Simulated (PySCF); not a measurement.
C2H9AlO2, singlet, geometry from GFN2-xTB (such geometries of metal compounds can be far from the true shape); HF/6-31G, polarisability by finite fields (PySCF).

The PySCF input:
```python
from pyscf import gto, scf

mol = gto.Mole()
mol.atom = '''
    Al   -0.69386615    0.68673956    0.75396072
    H    -0.10625638    0.33796241    2.15248280
    H    -2.13102819    0.18587813    0.42762060
    O    -0.19140499    2.08897003    0.04049712
    H     0.02022885    2.95183984   -0.28401528
    C     1.16108399   -0.58331283   -1.31153516
    O     0.25313495   -0.65848512   -0.23908883
    C    -0.01774288   -1.96861864    0.19440464
    H     0.77224232   -1.11093576   -2.18822891
    H     1.27841191    0.47305516   -1.54240533
    H     2.12992990   -1.00895739   -1.03164229
    H     0.89378340   -2.45853715    0.54896113
    H    -0.46558734   -2.56064194   -0.60905933
    H    -0.72535083   -1.86956799    1.01631411
'''
mol.basis = '6-31g'
mol.verbose = 4
mol.build()

mf = scf.RHF(mol)
mf.conv_tol = 1e-11
mf.kernel()
h0, z, done = mf.get_hcore(), mol.intor('int1e_r')[2], []
def energy(F):
    f = mf.copy()
    f.scf_summary = {}
    f.get_hcore = lambda *a: h0 + F * z
    e = f.kernel(mf.make_rdm1())
    done.append(f.converged)
    return e
F = 0.02
alpha = -(energy(F) + energy(-F) - 2 * mf.e_tot) / F**2
print('alpha_zz =', alpha)
```

Problem. Predict the main parts of the log of this PySCF run.

Solution. 
```
PySCF version 2.14.0

[INPUT] verbose = 4
[INPUT] num. atoms = 14
[INPUT] num. electrons = 50
[INPUT] charge = 0
[INPUT] spin (= nelec alpha-beta = 2S) = 0
[INPUT] symmetry False subgroup None
[INPUT] Mole.unit = angstrom
[INPUT] Symbol           X                Y                Z      unit          X                Y                Z       unit  Magmom
[...]
nuclear repulsion = 251.023372330414
number of shells = 45
number of NR pGTOs = 170
number of NR cGTOs = 67
basis = 6-31g
ecp = {}

******** <class 'pyscf.scf.hf.RHF'> ********
method = RHF
initial guess = minao
damping factor = 0
level_shift factor = 0
DIIS = <class 'pyscf.scf.diis.CDIIS'>
diis_start_cycle = 1
diis_space = 8
diis_damp = 0
SCF conv_tol = 1e-11
SCF conv_tol_grad = None
SCF max_cycles = 50
direct_scf = True
direct_scf_tol = 1e-13
Set gradient conv threshold to 3.16228e-06
Initial guess from minao.
init E= -473.070695027801
[...]
cycle= 1 E= -472.416082721114  delta_E= 0.655  |g|= 0.661  |ddm|= 2.96
[...]
cycle= 2 E= -472.498816546674  delta_E= -0.0827  |g|= 0.373  |ddm|= 0.78
[...]
cycle= 3 E= -472.525549931149  delta_E= -0.0267  |g|= 0.0516  |ddm|= 0.27
[...]
cycle= 4 E= -472.526360550209  delta_E= -0.000811  |g|= 0.0114  |ddm|= 0.0682
[...]
cycle= 5 E= -472.52640501626  delta_E= -4.45e-05  |g|= 0.00188  |ddm|= 0.0144
[...]
cycle= 6 E= -472.526407024491  delta_E= -2.01e-06  |g|= 0.000466  |ddm|= 0.00445
[...]
cycle= 7 E= -472.52640710607  delta_E= -8.16e-08  |g|= 0.00019  |ddm|= 0.000725
[...]
cycle= 8 E= -472.526407118031  delta_E= -1.2e-08  |g|= 3.27e-05  |ddm|= 0.000276
[...]
cycle= 9 E= -472.526407118629  delta_E= -5.99e-10  |g|= 5.46e-06  |ddm|= 7.25e-05
[...]
cycle= 10 E= -472.526407118646  delta_E= -1.64e-11  |g|= 1.67e-06  |ddm|= 1.3e-05
[...]
cycle= 11 E= -472.526407118651  delta_E= -5e-12  |g|= 4.83e-07  |ddm|= 3.28e-06
[...]
Extra cycle  E= -472.526407118651  delta_E= -5.68e-13  |g|= 2.11e-07  |ddm|= 8.07e-07
converged SCF energy = -472.526407118651

******** <class 'pyscf.scf.hf.RHF'> ********
method = RHF
initial guess = minao
damping factor = 0
level_shift factor = 0
DIIS = <class 'pyscf.scf.diis.CDIIS'>
diis_start_cycle = 1
diis_space = 8
diis_damp = 0
SCF conv_tol = 1e-11
SCF conv_tol_grad = None
SCF max_cycles = 50
direct_scf = True
direct_scf_tol = 1e-13
Overwritten attributes  get_hcore  of <class 'pyscf.scf.hf.RHF'>
Set gradient conv threshold to 3.16228e-06
init E= -472.501796280995
[...]
cycle= 1 E= -472.50959927186  delta_E= -0.0078  |g|= 0.0274  |ddm|= 0.322
[...]
cycle= 2 E= -472.510116321556  delta_E= -0.000517  |g|= 0.0101  |ddm|= 0.0716
[...]
cycle= 3 E= -472.510185226574  delta_E= -6.89e-05  |g|= 0.00431  |ddm|= 0.0303
[...]
cycle= 4 E= -472.510190752992  delta_E= -5.53e-06  |g|= 0.000892  |ddm|= 0.00589
[...]
cycle= 5 E= -472.51019117743  delta_E= -4.24e-07  |g|= 0.000272  |ddm|= 0.00196
[...]
cycle= 6 E= -472.510191210764  delta_E= -3.33e-08  |g|= 6.48e-05  |ddm|= 0.000477
[...]
cycle= 7 E= -472.510191213523  delta_E= -2.76e-09  |g|= 9.75e-06  |ddm|= 0.000171
[...]
cycle= 8 E= -472.51019121359  delta_E= -6.7e-11  |g|= 1.78e-06  |ddm|= 3.23e-05
[...]
cycle= 9 E= -472.510191213594  delta_E= -3.64e-12  |g|= 7.73e-07  |ddm|= 4.36e-06
[...]
Extra cycle  E= -472.510191213595  delta_E= -9.09e-13  |g|= 4.39e-07  |ddm|= 1.26e-06
converged SCF energy = -472.510191213595

******** <class 'pyscf.scf.hf.RHF'> ********
method = RHF
initial guess = minao
damping factor = 0
level_shift factor = 0
DIIS = <class 'pyscf.scf.diis.CDIIS'>
diis_start_cycle = 1
diis_space = 8
diis_damp = 0
SCF conv_tol = 1e-11
SCF conv_tol_grad = None
SCF max_cycles = 50
direct_scf = True
direct_scf_tol = 1e-13
Set gradient conv threshold to 3.16228e-06
init E= -472.551017956304
[...]
cycle= 1 E= -472.558794809234  delta_E= -0.00778  |g|= 0.0272  |ddm|= 0.319
[...]
cycle= 2 E= -472.559302891097  delta_E= -0.000508  |g|= 0.00993  |ddm|= 0.0702
[...]
cycle= 3 E= -472.559369693609  delta_E= -6.68e-05  |g|= 0.00415  |ddm|= 0.0294
[...]
cycle= 4 E= -472.559374741631  delta_E= -5.05e-06  |g|= 0.000861  |ddm|= 0.00556
[...]
cycle= 5 E= -472.559375107464  delta_E= -3.66e-07  |g|= 0.000248  |ddm|= 0.00186
[...]
cycle= 6 E= -472.559375134354  delta_E= -2.69e-08  |g|= 5.67e-05  |ddm|= 0.00042
[...]
cycle= 7 E= -472.559375136471  delta_E= -2.12e-09  |g|= 9.54e-06  |ddm|= 0.000142
[...]
cycle= 8 E= -472.559375136527  delta_E= -5.66e-11  |g|= 3.01e-06  |ddm|= 2.84e-05
[...]
cycle= 9 E= -472.559375136532  delta_E= -5e-12  |g|= 9.22e-07  |ddm|= 4.7e-06
[...]
Extra cycle  E= -472.559375136535  delta_E= -2.73e-12  |g|= 4.85e-07  |ddm|= 1.59e-06
converged SCF energy = -472.559375136535
alpha_zz = 41.88028206783656
```
